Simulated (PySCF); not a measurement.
The vertical singlet excitations below were computed for one of the candidates. Method: TDDFT wB97X-D/def2-SVPD, vertical, gas phase, core orbitals frozen in the response (PySCF 2.14.0, density-fitted response routines). Geometries: GFN2-xTB, one conformer each.

```tsv
state	ν̃ (cm⁻¹)	f	main configurations (H = HOMO, L = LUMO)
S1	28740	0.0001	H-1→L (59%), H-1→L+1 (27%), H-1→L+2 (9%)
S2	32170	0.064	H→L (47%), H→L+1 (34%), H-3→L (12%)
S3	35700	0.123	H→L (45%), H→L+1 (36%), H-3→L (14%)
S4	35980	0.016	H-2→L (88%), H-4→L (9%)
S5	36860	0.0030	H-1→L+1 (37%), H-4→L (27%), H-1→L (26%)
S6	39550	0.0041	H-2→L+1 (43%), H-4→L (36%), H-1→L+1 (11%)
S7	40420	0.0027	H-2→L+1 (50%), H-4→L (20%), H-1→L+1 (12%)
S8	42510	0.374	H-3→L (66%), H→L+1 (25%)
```

Problem. Which structure fits?
A. `C1CCCOCC1`
B. `O=Cc1cpccp1`
C. `CO[SiH2]OCC(=O)O`

Solution. B. Its S1, at 3.56 eV, is the lowest among the candidates; the nearest of the others has S1 at 6.21 eV. S1 is HOMO-1→LUMO (59%), HOMO-1→LUMO+1 (27%), HOMO-1→LUMO+2 (9%). Löwdin shares by element: HOMO phosphorus 49%, carbon 24% or more (atoms not listed hold the other 27%); LUMO phosphorus 47%, carbon 25% or more (atoms not listed hold the other 28%). At the same level the other candidates give, for their lowest levels:
- `CO[SiH2]OCC(=O)O`: 6.21 eV (f 0.000); 7.05 eV (f 0.018); 7.46 eV (f 0.003); 7.67 eV (f 0.045); 7.84 eV (f 0.011); T1 5.73 eV; HOMO -9.61, LUMO 1.44 eV
- `C1CCCOCC1`: 7.36 eV (f 0.017); 7.96 eV (f 0.029); 8.12 eV (f 0.045); 8.40 eV (f 0.005); 8.70 eV (f 0.011); T1 7.25 eV; HOMO -9.05, LUMO 2.41 eV

Shape of the structure used: `[O:1]=[CH:2][c:3]1[cH:4][p:5][cH:6][cH:7][p:8]1`: O1–C2–C3–C4 0°.
Triplets come from the Tamm–Dancoff approximation.

Run times: 3 timed runs behind this (TDDFT wB97X-D/def2-SVPD; inputs of 12 to 19 atoms) needed 44 s to 2.8 min of wall time each, on one thread of Arm Neoverse V1 or Intel Xeon at 2.7 GHz (where recorded). Some hosts were shared with other jobs.
